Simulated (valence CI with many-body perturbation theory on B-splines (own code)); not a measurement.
Md LXIII: calculated level list

Method: valence CI with perturbative core correlation (CI+MBPT): three valence electrons over a frozen Dirac-Fock core [Kr], radial functions for each j: 7 s, 7 p, 8 d, 6 f, 4 g, 1 h, with the one-electron correlation potential Σ1, the two-electron term Σ2, the three-electron term Σ3, Breit, model QED; selected CI, second order for the rest, scaled by the run's own slope (own B-spline code, finite nucleus).

No measured spectrum was set against this ion. As an estimate, large intervals hold to a few tenths of a per cent, small ones and those within an open d or f shell to about a per cent. The list stops below the first excitations out of the core. Only levels of the ground parity were solved; by the run's estimate the other parity begins above the list, which can be wrong where configurations are misplaced.

Levels 1 to 16 of 16, with energies above the lowest level, (4d3/2^3) J=3/2. "Leading %" is the weight of the configuration and term that name the level; weights of strongly mixed levels are sums over their largest components and can fall short, so below about 35 % the name and the second component can differ from the true leading terms, or belong to a minority configuration. In the jj column 3d3/2^4 stands for four electrons in 3d with j = 3/2.

| No. | Configuration | Term | J | E (cm⁻¹) | Leading % | g | Second component | Leading jj |
| --- | --- | --- | --- | --- | --- | --- | --- | --- |
| 1 | 4d³ | ²D | 3/2 | 0 | 43 | 0.758 | 38 % 4d³ ⁴F | 4d3/2^3 (100 %) |
| 2 | 4d³ | ⁴F | 5/2 | 724240 | 78 | 1.060 | 19 % 4d³ ²D | 4d3/2^2 4d5/2 (100 %) |
| 3 | 4d³ | ⁴P | 3/2 | 750350 | 38 | 1.150 | 35 % 4d³ ⁴F | 4d3/2^2 4d5/2 (100 %) |
| 4 | 4d³ | ²H | 9/2 | 774950 | 50 | 1.021 | 40 % 4d³ ²G | 4d3/2^2 4d5/2 (100 %) |
| 5 | 4d³ | ²G | 7/2 | 777830 | 51 | 1.028 | 25 % 4d³ ⁴F | 4d3/2^2 4d5/2 (99 %) |
| 6 | 4d³ | ⁴P | 1/2 | 778230 | 55 | 1.767 | 44 % 4d³ ²P | 4d3/2^2 4d5/2 (100 %) |
| 7 | 4d³ | ²D | 5/2 | 897090 | 52 | 1.197 | 25 % 4d³ ²F | 4d3/2^2 4d5/2 (99 %) |
| 8 | 4d³ | ⁴F | 7/2 | 1490600 | 73 | 1.140 | 25 % 4d³ ²G | 4d3/2 4d5/2^2 (100 %) |
| 9 | 4d³ | ⁴F | 9/2 | 1517800 | 47 | 1.127 | 39 % 4d³ ²H | 4d3/2 4d5/2^2 (100 %) |
| 10 | 4d³ | ⁴P | 3/2 | 1538000 | 40 | 1.091 | 36 % 4d³ ²D | 4d3/2 4d5/2^2 (100 %) |
| 11 | 4d³ | ²P | 1/2 | 1553400 | 55 | 1.551 | 44 % 4d³ ⁴P | 4d3/2 4d5/2^2 (100 %) |
| 12 | 4d³ | ⁴P | 5/2 | 1553800 | 49 | 1.337 | 30 % 4d³ ²D | 4d3/2 4d5/2^2 (99 %) |
| 13 | 4d³ | ²H | 11/2 | 1563600 | 100 | 1.081 |  | 4d3/2 4d5/2^2 (100 %) |
| 14 | 4d³ | ²F | 7/2 | 1603900 | 73 | 1.072 | 24 % 4d³ ²G | 4d3/2 4d5/2^2 (100 %) |
| 15 | 4d³ | ²F | 5/2 | 1606600 | 46 | 1.067 | 41 % 4d³ ²D | 4d3/2 4d5/2^2 (100 %) |
| 16 | 4d³ | ²D | 3/2 | 1705900 | 85 | 0.844 | 11 % 4d³ ²P | 4d3/2 4d5/2^2 (99 %) |

The ionisation energy to 4d² ³F2 of the next ion comes out as 4195.8 eV (NIST: 4194 ± 15 eV (theoretical)). All 16 levels together are meant to be complete up to 1714500 cm⁻¹.

The run behind this took 42 s of wall time on one thread of Arm Neoverse V1. The host was shared with other jobs, which can slow a run.
